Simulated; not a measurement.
Final energies of Zn(OH)2 in kcal/mol relative to the state "singlet", each level at its own relaxed geometry (unnamed code in def2-TZVP; open shells unrestricted; singlets unrestricted at PBE, unrestricted at r2SCAN, unrestricted at B3LYP (VWN5), unrestricted at PBE0). Saddle points were followed down their imaginary modes. Multiplicity 5 is not shown (unconverged, doubtful, dissociated or too high). An optimiser finds the nearest stationary point, so a lower structure may exist.

The multiplicity alone is fixed; the levels may sit in different spatial states of the open shells.

The structure taken as zero, at PBE0/def2-TZVP:

```xyz
5

Zn     0.0026    -0.1716    -0.0311
O      1.1239     0.0054    -1.3838
H      1.8582     0.6011    -1.2257
O     -1.1163    -0.5134     1.2916
H     -1.8683     0.0785     1.3490
```
Charge 0, spin multiplicity 1.

```tsv
state	ends at PBE0 as	PBE	r2SCAN	B3LYP (VWN5)	PBE0
singlet	bonds of the start, bent, 175° (C2)	0.0	0.0	0.0	0.0
triplet	bonds of the start, bent, 71°, with the ligands O···O only 2.29 Å apart (Cs)	75.9	75.3	78.3	79.9
```
